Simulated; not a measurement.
All-electron atom: neutral meitnerium in [Rn] 5f12 6d5 7s2 7p4 (a chosen configuration; the ground configuration is not known).

All-electron calculation, Dirac Kohn-Sham, PBEsol, spin-unpolarised, spherical densities, finite nucleus; open shells are shared between the two j in proportion to 2j + 1; Fermi nuclear charge, rms radius 6.02 fm (estimated from 0.836 A^(1/3) + 0.57 fm). Program: a radial shooting solver on a logarithmic mesh with Libxc functionals.

Energy parts (eV):
part                       energy
total                 -1195539.61
kinetic                1656310.95
electron-nucleus      -3261665.90
Hartree                 427587.21
exchange-correlation    -17771.86

Orbitals (lengths in bohr, moments of r in powers of bohr; r(90%) holds 90 % of the orbital's charge):
orbital     occ.  eigenvalue (eV)  r(90%)       <r^4>      <r>
1s1/2          2        -177758.9  0.0196   7.442e-08  0.01035
2s1/2          2        -35658.71  0.0684   9.101e-06  0.04246
2p1/2          2        -34707.69  0.0579   4.812e-06  0.03320
2p3/2          4        -25417.13  0.0751  0.00001329  0.04605
3s1/2          2        -9498.139   0.167   0.0003264   0.1121
3p1/2          2        -9034.514   0.159   0.0002648   0.1039
3p3/2          4        -6802.895   0.190   0.0005505   0.1268
3d3/2          4        -6072.429   0.169   0.0003332   0.1082
3d5/2          6        -5677.770   0.177   0.0004026   0.1145
4s1/2          2        -2687.281   0.345    0.006172   0.2407
4p1/2          2        -2462.362   0.343    0.005977   0.2364
4p3/2          4        -1833.519   0.402     0.01126   0.2786
4d3/2          4        -1481.554   0.399     0.01078   0.2703
4d5/2          6        -1376.995   0.415     0.01259   0.2818
4f5/2          6        -914.2959   0.399     0.01057   0.2614
4f7/2          8        -883.8788   0.406     0.01136   0.2668
5s1/2          2        -696.0362   0.674     0.09133   0.4786
5p1/2          2        -597.0417   0.691      0.1006   0.4875
5p3/2          4        -420.1022   0.809      0.1886   0.5711
5d3/2          4        -275.1299   0.875      0.2553   0.6070
5d5/2          6        -249.4523   0.912      0.3008   0.6325
5f5/2    5.14286         -80.0020    1.12      0.6951   0.7451
5f7/2    6.85714         -74.7826    1.15      0.7629   0.7619
6s1/2          2        -134.9056    1.38       1.605   0.9813
6p1/2          2         -99.8351    1.49       2.151    1.049
6p3/2          4         -62.7235    1.79       4.572    1.263
6d3/2          2         -21.4289    2.35       13.40    1.598
6d5/2          3         -18.0516    2.50       17.17    1.693
7s1/2          2         -16.2270    3.31       52.34    2.306
7p1/2    1.33333          -8.2121    4.03       115.6    2.754
7p3/2    2.66667          -4.0693    5.31       349.2    3.582

The highest occupied level is 7p3/2 at -4.069 eV. Summed over all electrons, <r^2> = 107.6 bohr^2, which gives a Langevin (diamagnetic) susceptibility term of -85.2 x 10^-6 cm^3/mol. The density falls to 0.001 e/bohr^3 at r = 5.18 bohr. The electron density at the nucleus is 2.671e+07 e/bohr^3.

Cost: the run behind this took 0.23 s of wall time on one thread (processor not recorded).
